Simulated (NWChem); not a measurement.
System: InAsH₆O; SMILES of its parts [AsH3].[InH2][OH]

The following NWChem deck was run.

```
start job
memory heap 200 mb stack 900 mb global 1100 mb
geometry units angstroms noautoz
  In     0.232345    -1.108660     0.000000
  H      0.884346    -1.474211    -1.560747
  H      0.884346    -1.474211     1.560747
  O     -1.739698    -0.555600     0.000000
  H     -2.389456    -1.264771     0.000000
  As     0.011156     1.768063     0.000000
  H     -0.861522     2.248954     1.131670
  H     -0.861522     2.248954    -1.131670
  H      0.975520     2.940614     0.000000
end
basis spherical
  * library def2-svp
end
ecp
  In library def2-ecp
end
dft
  xc m06-l
  iterations 150
  mulliken
end
task dft energy
```

Output (shortened):

```
             Northwest Computational Chemistry Package (NWChem) 7.3.0
             --------------------------------------------------------

 CS  symmetry detected

                             Geometry "geometry" -> ""
                             -------------------------

 Output coordinates in angstroms (scale by  1.889725989 to convert to a.u.)

  No.       Tag          Charge          X              Y              Z
 ---- ---------------- ---------- -------------- -------------- --------------
    1 In                  49.0000     0.22477804    -1.14743943     0.00000000
    2 H                    1.0000     0.86209929    -1.53802164    -1.56074700
    3 H                    1.0000     0.86209929    -1.53802164     1.56074700
    4 O                    8.0000    -1.72431256    -0.51825362     0.00000000
    5 H                    1.0000    -2.40110659    -1.20167063     0.00000000
    6 As                  33.0000     0.11541239     1.73570103     0.00000000
    7 H                    1.0000    -0.73794278     2.25010165     1.13167000
    8 H                    1.0000    -0.73794278     2.25010165    -1.13167000
    9 H                    1.0000     1.12456092     2.86993779     0.00000000

 Effective nuclear repulsion energy (a.u.)     567.5328074226

      Symmetry information
      --------------------

 Group name             Cs
 Group number              2
 Group order               2
 No. of unique centers     7

                                 NWChem DFT Module
                                 -----------------

 Summary of "ao basis" -> "ao basis" (spherical)
 ------------------------------------------------------------------------------
       Tag                 Description            Shells   Functions and Types
 ---------------- ------------------------------  ------  ---------------------
 In                         def2-svp                10       26   4s4p2d
 H                          def2-svp                 3        5   2s1p
 O                          def2-svp                 6       14   3s2p1d
 As                         def2-svp                12       32   5s4p3d

      Symmetry analysis of basis
      --------------------------

        a'         68
        a"         34

            General Information
            -------------------
          SCF calculation type: DFT
          Wavefunction type:  closed shell.
          No. of atoms     :     9
          No. of electrons :    68
           Alpha electrons :    34
            Beta electrons :    34
          Charge           :     0
          Spin multiplicity:     1
          Use of symmetry is: on ; symmetry adaption is: on
          Maximum number of iterations: 150
          AO basis - number of functions:   102
                     number of shells:    46
          Convergence on energy requested:  1.00D-06
          Convergence on density requested:  1.00D-05
          Convergence on gradient requested:  5.00D-04

              XC Information
              --------------
                        M06-L Method XC Functional
                         M06-L Exchange Functional  1.000
                       M06-L Correlation Potential  1.000

             Grid Information
             ----------------
          Grid used for XC integration:  medium
          Radial quadrature: Mura-Knowles
          Angular quadrature: Lebedev.
          Tag              B.-S. Rad. Rad. Pts. Rad. Cut. Ang. Pts.
          ---              ---------- --------- --------- ---------
          In                  1.55      123          11.0       590
          H                   0.35       45          13.0       434
          O                   0.60       49          11.0       434
          As                  1.15      112          11.0       590
          Grid pruning is: on
          Number of quadrature shells:   464
          Spatial weights used:  Erf1

      Superposition of Atomic Density Guess
      -------------------------------------

 Sum of atomic energies:       -2529.59675658

      Non-variational initial energy
      ------------------------------

 Total energy =   -2501.247380
 1-e energy   =   -4164.955612
 2-e energy   =    1357.877792
 HOMO         =      -0.315945
 LUMO         =       0.002911

      Symmetry analysis of molecular orbitals - initial
      -------------------------------------------------

  Numbering of irreducible representations:

     1 a'          2 a"

  Orbital symmetries:

     1 a'          2 a'          3 a'          4 a"          5 a'
     6 a'          7 a'          8 a'          9 a"         10 a'
    11 a'         12 a"         13 a'         14 a'         15 a'
    16 a"         17 a"         18 a'         19 a'         20 a'
    21 a'         22 a"         23 a'         24 a'         25 a"
    26 a'         27 a'         28 a'         29 a"         30 a'
    31 a"         32 a'         33 a"         34 a'         35 a'
    36 a'         37 a'         38 a"         39 a'         40 a"
    41 a'         42 a'         43 a'         44 a'

     ---------------------------------------------
      Total Density - Mulliken Population Analysis
     ---------------------------------------------

    Atom       Charge   Shell Charges
 -----------   ------   -------------------------------------------------------
    1 In  21    20.17   2.60 -0.60  0.77  0.37  3.23  2.77  0.72  0.27  9.70  0.36
    2 H    1     1.18   0.66  0.51  0.01
    3 H    1     1.18   0.66  0.51  0.01
    4 O    8     9.04   1.99  1.12  0.69  3.15  2.09  0.00
    5 H    1     0.67   0.54  0.07  0.06
    6 As  33    32.90   2.00  2.00  2.00  1.22  0.42  6.00  5.98  1.49  1.76  8.17  1.78  0.10
    7 H    1     0.95   0.63  0.30  0.01
    8 H    1     0.95   0.63  0.30  0.01
    9 H    1     0.95   0.63  0.31  0.01

   convergence    iter        energy       DeltaE   RMS-Dens  Diis-err
 ---------------- ----- ----------------- --------- --------- ---------
 d= 0,ls=0.0,diis     1  -2504.4447086976 -2.81D+03  3.43D-02  8.00D-01
 d= 0,ls=0.5,diis     2  -2503.3371748590  1.11D+00  1.08D-02  9.49D+00
 d= 0,ls=0.5,diis     3  -2504.1291290775 -7.92D-01  6.20D-03  3.02D+00
 d= 0,ls=0.5,diis     4  -2504.3890423948 -2.60D-01  4.54D-03  9.95D-01
 d= 0,ls=0.5,diis     5  -2504.4908473966 -1.02D-01  3.28D-03  2.63D-01
  Resetting Diis
 d= 0,ls=0.5,diis     6  -2504.5273247522 -3.65D-02  2.18D-03  6.20D-02
 d= 0,ls=0.5,diis     7  -2504.5202999267  7.02D-03  4.05D-03  4.39D-02
 d= 0,ls=0.5,diis     8  -2504.5342124916 -1.39D-02  1.91D-03  3.01D-02
 d= 0,ls=0.5,diis     9  -2504.5399649914 -5.75D-03  1.21D-03  5.40D-03
 d= 0,ls=0.5,diis    10  -2504.5417121089 -1.75D-03  6.58D-04  1.23D-03
 d= 0,ls=0.5,diis    11  -2504.5422703426 -5.58D-04  3.54D-04  6.55D-04
 d= 0,ls=0.5,diis    12  -2504.5425116137 -2.41D-04  2.07D-04  2.87D-04
 d= 0,ls=0.5,diis    13  -2504.5426175165 -1.06D-04  1.34D-04  1.24D-04
 d= 0,ls=0.5,diis    14  -2504.5426648152 -4.73D-05  9.07D-05  6.15D-05
 d= 0,ls=0.5,diis    15  -2504.5426878581 -2.30D-05  6.28D-05  3.33D-05
 d= 0,ls=0.5,diis    16  -2504.5426989821 -1.11D-05  4.37D-05  1.79D-05
 d= 0,ls=0.5,diis    17  -2504.5427045084 -5.53D-06  3.04D-05  9.09D-06
 d= 0,ls=0.5,diis    18  -2504.5427073821 -2.87D-06  2.15D-05  4.33D-06
 d= 0,ls=0.5,diis    19  -2504.5427087377 -1.36D-06  1.51D-05  2.22D-06
 d= 0,ls=0.5,diis    20  -2504.5427094158 -6.78D-07  1.07D-05  1.18D-06
 d= 0,ls=0.5,diis    21  -2504.5427097570 -3.41D-07  7.61D-06  6.11D-07

         Total DFT energy =    -2504.542709930685
      One electron energy =    -4167.281928573600
           Coulomb energy =     1467.665064969151
    Exchange-Corr. energy =     -110.756285484263
 Nuclear repulsion energy =      305.830439158026

 Numeric. integr. density =       67.999989792415

                  Occupations of the irreducible representations
                  ----------------------------------------------

                     irrep           alpha         beta
                     --------     --------     --------
                     a'               24.0         24.0
                     a"               10.0         10.0

                       DFT Final Molecular Orbital Analysis
                       ------------------------------------

 Vector   32  Occ=2.000000D+00  E=-2.622953D-01  Symmetry=a"
              MO Center=  3.3D-01, -1.3D+00,  5.8D-15, r^2= 3.6D+00
   Bfn.  Coefficient  Atom+Function         Bfn.  Coefficient  Atom+Function
  ----- ------------  ---------------      ----- ------------  ---------------
    13      0.322321  1 In pz                27     -0.289656  2 H  s
    32      0.289656  3 H  s                 42      0.211090  4 O  pz
    28     -0.197330  2 H  s                 33      0.197330  3 H  s
    45      0.159578  4 O  pz                10     -0.112594  1 In pz
     7     -0.105082  1 In pz                16      0.095952  1 In pz

 Vector   33  Occ=2.000000D+00  E=-2.334373D-01  Symmetry=a'
              MO Center= -1.2D+00, -6.3D-01, -3.0D-15, r^2= 2.5D+00
   Bfn.  Coefficient  Atom+Function         Bfn.  Coefficient  Atom+Function
  ----- ------------  ---------------      ----- ------------  ---------------
    41      0.433581  4 O  py                44      0.337548  4 O  py
    40     -0.311020  4 O  px                43     -0.233151  4 O  px
    11      0.221081  1 In px                27      0.122808  2 H  s
    32      0.122808  3 H  s                 39      0.120110  4 O  s
    19     -0.114530  1 In d  0              28      0.107255  2 H  s

[...]
```

Level: M06-L/def2-SVP with def2 effective core potentials on In. Geometry: optimised at PBE0/def2-SVP. No frequency run checked for a minimum. def2 effective core potentials on In; no spin-orbit coupling.
